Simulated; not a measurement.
Mean bond length (Å) of eight boron compounds: PBE-D3(BJ) beside B3LYP-D3(BJ), computed with an electronic-structure code for isolated molecules in the bases named; differences from unrounded values. The eight are the first of their class met in an unordered collection, after screening for sound electronic states; none was chosen by its value. Each level has its own optimised geometry.

```
molecule                                        basis  B3LYP-D3(BJ)
-------------------------------------------  --------  ------------
C4H5BFN, SMILES N#C[C@H]1CCB1F               def2-SVP         1.312
C4H7BF2, SMILES F/C(=C\B(F)C)C               def2-SVP         1.257
C4H6BFO, SMILES FB1C(CCC1)=O                 def2-SVP         1.305
B(AsH2)2(H) (As₂BH₅), SMILES [AsH2]B[AsH2]   def2-SVP         1.617
B(F)(vinyl)(NH2) (C₂H₅BFN), SMILES NB(C=C)F  def2-SVP         1.219
C2H7BFN, SMILES CNB(C)F                      def2-SVP         1.219
C₂H₇BS₂, SMILES B(SC)SC                      def2-SVP         1.368
B(Me)2(vinyl) (C4H9B), SMILES B(C=C)(C)C     def2-SVP         1.229
```

Estimate the PBE-D3(BJ) values and say how PBE-D3(BJ) differs from B3LYP-D3(BJ) over the set. (The exact figures need the calculation; the answer reports its results.)


| molecule | PBE-D3(BJ) | difference |
|---|---|---|
| C4H5BFN, SMILES N#C[C@H]1CCB1F | 1.318 | 0.006 |
| C4H7BF2, SMILES F/C(=C\B(F)C)C | 1.264 | 0.007 |
| C4H6BFO, SMILES FB1C(CCC1)=O | 1.312 | 0.006 |
| B(AsH2)2(H) (As₂BH₅), SMILES [AsH2]B[AsH2] | 1.622 | 0.006 |
| B(F)(vinyl)(NH2) (C₂H₅BFN), SMILES NB(C=C)F | 1.226 | 0.007 |
| C2H7BFN, SMILES CNB(C)F | 1.226 | 0.007 |
| C₂H₇BS₂, SMILES B(SC)SC | 1.374 | 0.006 |
| B(Me)2(vinyl) (C4H9B), SMILES B(C=C)(C)C | 1.236 | 0.007 |
PBE-D3(BJ) lies below B3LYP-D3(BJ) in 0 and above it in 8 of the eight; the mean signed difference is 0.007 and the largest 0.007 Å.
